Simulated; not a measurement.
**A basis-limit estimate, worked out**

An elementary step of CH₅BClN, singlet (CH₅BClN ([CH3][NH][BH][Cl]) → CH₄BN ([BH][N][CH3]) + HCl; bonds formed: Cl2–H5; bonds broken: B1–Cl2, N3–H5). “Start” is the structure reached by relaxing down from the saddle towards the reactants; PBE0-D4/def2-TZVP structures. The saddle:

B1  (-1.043, -0.682, 0.616)
Cl2  (-2.539, 0.721, -0.857)
N3  (-0.057, -0.074, 0.070)
C4  (1.342, 0.153, -0.075)
H5  (-1.044, 0.557, -0.610)
H6  (-1.809, -1.336, 1.219)
H7  (1.579, 1.195, 0.151)
H8  (1.651, -0.045, -1.104)
H9  (1.921, -0.489, 0.591)
(Å)

Program: an electronic-structure code. Basis: def2-TZVPP and def2-QZVPP. Cores are frozen in the correlated methods.

Energies in eV:

| quantity | saddle | start |
| --- | --- | --- |
| Hartree–Fock, triple zeta (X = 3) | -15767.14680 | -15770.50352 |
| Hartree–Fock, quadruple zeta (X = 4) | -15767.65626 | -15771.00751 |
| MP2 correlation, X = 3 | -18.84824 | -18.44360 |
| MP2 correlation, X = 4 | -20.29096 | -19.86018 |
| CCSD(T) correlation, X = 3 | -20.73185 | -20.38902 |

Work out the barrier at the basis limit: extrapolate Hartree–Fock as E(X) = E∞ + A exp(−7.88 √X) and the MP2 correlation as E(X) = E∞ + B X^−2.97 (the exponents that Neese and Valeev fitted for def2-TZVPP and QZVPP), then add CCSD(T) − MP2 in triple zeta.

Each step is linear, so take the differences first (saddle − start): Hartree–Fock 3.35672 (X = 3) and 3.35125 (X = 4); MP2 correlation -0.40464 and -0.43078; CCSD(T) correlation -0.34283.
Two points give E∞ = E(4) + w [E(4) − E(3)], with w = 1/(exp(7.88 (2 − √3)) − 1) = 0.1377 for Hartree–Fock and w = 1/((4/3)^2.97 − 1) = 0.7407 for the correlation.
Hartree–Fock: 3.35125 + 0.1377 × (-0.00547) = 3.3505 eV.
MP2 correlation: -0.43078 + 0.7407 × (-0.02614) = -0.4501 eV.
CCSD(T) − MP2: -0.34283 − (-0.40464) = 0.0618 eV.
Sum: 3.3505 + (-0.4501) + 0.0618 = 2.9622 eV, or 68.31 kcal/mol. Plain CCSD(T) in triple zeta gives 3.0139 eV, so the larger basis shifts the result by -0.0517 eV.

The T1 diagnostic stays at or below 0.015.

Labels in which every atom is bracketed show which atoms are joined, not bond orders.

For scale, one of the runs: CCSD(T)/def2-TZVPP, 205 basis functions, launched by `dft run in.yaml --threads 4 --pin off --events-out ev --progress --plain --max-ram 9574MiB`. Time: 54 s of wall clock on 4 CPU threads of an Intel Xeon; the host was shared. Peak host memory: 2.7 GiB.
